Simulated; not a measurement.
Geometry (Å), basis 6-31G:
```xyz
1

B      0.00000     0.00000     0.00000
```

Output of a run of the program:

```
Functional definition: HF
integrals: 0.00 GiB planned
42 factors; integrals over basis functions are off by at most 2.0e-8 eV
mean field: 0.03 GiB planned
mean field evaluation 1: about -667.0201 eV, gradient 3.5e0 eV
mean field evaluation 2: about -667.0202 eV, gradient 3.5e0 eV
mean field evaluation 4: about -667.2086 eV, gradient 2.3e-1 eV
mean field evaluation 8: about -667.2094 eV, gradient 7.3e-6 eV
mean field evaluation 16: about -666.9339 eV, gradient 1.9e0 eV
mean field evaluation 32: about -666.9584 eV, gradient 3.8e0 eV
mean field -667.20936150 eV, -24.5194917843 hartree, gradient 7.3e-6 eV, S^2 0.750438; 8 other end points of the search recorded, 0 dependent functions left out
mean field evaluation 64: about -667.2054 eV, gradient 6.9e-2 eV
1 core orbitals not correlated
reference -667.20537912 eV, -24.5193454347 hartree; 2, 1 occupied and 6, 7 virtual orbitals, 42 factors
configuration interaction: 0.00 GiB planned
state -668.36191196 eV, -24.5618472326 hartree
Total energy: -668.36191196 eV, -24.5618472326 hartree
```

Task: Write an input that produces this run.

Result: One answer among several that fit: 
Input:
```yaml
crystal:
  periodic: [false, false, false]
  atoms:
    - {symbol: B, position_ang: [0.00000000, 0.00000000, 0.00000000]}
basis:
  gaussian:
    orbitals: 6-31G
magnetization: {spin_polarized: true, initial_magnetization: 1}
correlation: {method: fci, electrons: outside_noble_gas}
scf: {lower_state_search: full}
```
